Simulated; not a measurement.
Values are calculated unless marked as measured or tabulated.
Problem. The oganesson ion Og10+ is in [Rn] 5f14 6d(3/2: 4, 5/2: 4). Code: a radial shooting solver on a logarithmic mesh with Libxc functionals. Model: Dirac Kohn-Sham, BLYP, spin-unpolarised, spherical densities, finite nucleus; Fermi nuclear charge, rms radius of each element as measured or else 0.836 A^(1/3) + 0.57 fm. Sub-shells are occupied by j as written (lower j first in brackets). One electron is removed from 6p3/2, 6d3/2, 5f7/2, 6d5/2 in turn, with full relaxation. Which removal costs least, and what does each cost?

Solution. 6d5/2 168.75 eV; 6d3/2 177.43 eV; 6p3/2 239.18 eV; 5f7/2 298.64 eV. The 6d5/2 electron leaves first.

Run times: 5 timed runs behind this took 0.15 to 0.16 s of wall time each (median 0.15 s), on one thread (processor not recorded).
